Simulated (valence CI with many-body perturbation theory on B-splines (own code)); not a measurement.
# Which ion has this spectrum?

A relativistic CI+MBPT calculation for an atom or ion with 32 electrons gives these levels (eV):

```csv
J,Parity,E,g
0,even,0.0,
1,even,646.0,1.49
2,even,652.6,1.16
2,odd,835.0,1.50
1,odd,857.8,1.12
2,odd,913.2,0.75
1,odd,945.6,0.84
2,odd,1053.7,1.28
3,odd,1055.8,1.10
1,even,1104.3,0.47
2,even,1111.2,1.11
3,even,1240.4,1.33
2,even,1253.7,1.04
2,even,1303.7,1.31
```

The energies are calculated, and their last digits are not significant.

Problem. Which is it?
A. Lr71+
B. Hs76+
C. Db73+
D. No70+

Solution. C. Db73+, ground level (4s^2 4p1/2^2) J=0.

The run behind this needed 3.6 min on one thread of Arm Neoverse V1. The host was shared, so the time is rough.
